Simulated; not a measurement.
Reactions of C9H20 (`CCCCCC(C)(C)C`).

Gas-phase electronic energies from the program, PBE0-D4/def2-TZVP geometries. CCSD(T)/CBS is the MP2 limit (def2-TZVPP, def2-QZVPP) plus CCSD(T) − MP2 in def2-TZVPP, frozen cores. This one scheme is used for every species. DFT in def2-TZVPP. Each species was taken in one conformer, which may not be the lowest.

```csv
reaction,B2PLYP (eV),r2SCAN-D4 (eV),CCSD/CBS(def2) (eV),ωB97M-V (eV),CCSD(T)/CBS(def2) (eV)
`CCCCCC(C)(C)C` + H₂S → `CC(C)(C)CS` + `CCCC`,-0.05,-0.02,0.03,0.02,0.03
`CCCCCC(C)(C)C` → `CC(C)(C)CC(C)(C)C`,0.13,0.08,0.09,0.06,0.05
`CCCCCC(C)(C)C` + `[SiH3]SS` → `CCSS[SiH3]` + `CCCC(C)(C)C`,-0.18,-0.19,-0.12,-0.13,-0.15
`CCCCCC(C)(C)C` → `CC(C)CC(C)C(C)C`,0.09,0.08,0.09,0.08,0.08
`CCCCCC(C)(C)C` + H₂ → `CCCCC(C)(C)C` + CH₄,-0.84,-0.76,-0.78,-0.75,-0.73
`CCCCCC(C)(C)C` + H₂ → `CCCCCC(C)C` + CH₄,-0.79,-0.70,-0.71,-0.67,-0.64
`CCCCCC(C)(C)C` + `BO` → `BOCCC` + `CCC(C)(C)C`,0.25,0.29,0.34,0.33,0.36
```

Largest T1 diagnostic: 0.014, for `BO`.

Wall-clock times of runs on species here: CCSD(T)/def2-TZVPP single point (16 runs), 0.1 s to 7 min each. They ran on 2 to 6 threads of various AMD EPYC, Arm Neoverse and Intel Xeon processors (where recorded), plus one NVIDIA H100 GPU for 9 of the runs. Some shared hosts and GPUs; development build.
